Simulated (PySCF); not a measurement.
Stepwise substitution at one centre (In N(CH3)2-H). Isolated molecules, 0 K electronic values unless said otherwise. One relaxed conformer stands for each flexible species; it need not be the lowest. Strings in code marks are SMILES.

The numbers are results of CAM-B3LYP-D3(BJ)/def2-TZVP // CAM-B3LYP-D3(BJ)/def2-SVP (PySCF 2.14.0), not measurements. All candidates: neutral, multiplicity 1. Delta-SCF ions had no search for a lower state. Excitations are Tamm–Dancoff values on a coarser integration grid. The basis has no diffuse functions, so Rydberg states are missing or too high.

```yaml
HOMO–LUMO gap: 6.99 eV
vertical ionisation energy (Delta-SCF): 7.40 eV
T1 excitation (TDA): 3.65 eV
```

Say which member has these values.
A) `C[N](C)[InH][N](C)C` (C–N–In–N torsion -170°, N–In–N–C torsion 9°)
B) `C[N](C)[In]([N](C)C)[N](C)C`
C) `C[N](C)[InH2]`

A, `C[N](C)[InH][N](C)C` (C–N–In–N torsion -170°, N–In–N–C torsion 9°). The others give `C[N](C)[In]([N](C)C)[N](C)C`: 7.40 eV, 7.41 eV, 3.64 eV; `C[N](C)[InH2]`: 6.81 eV, 7.76 eV, 3.26 eV
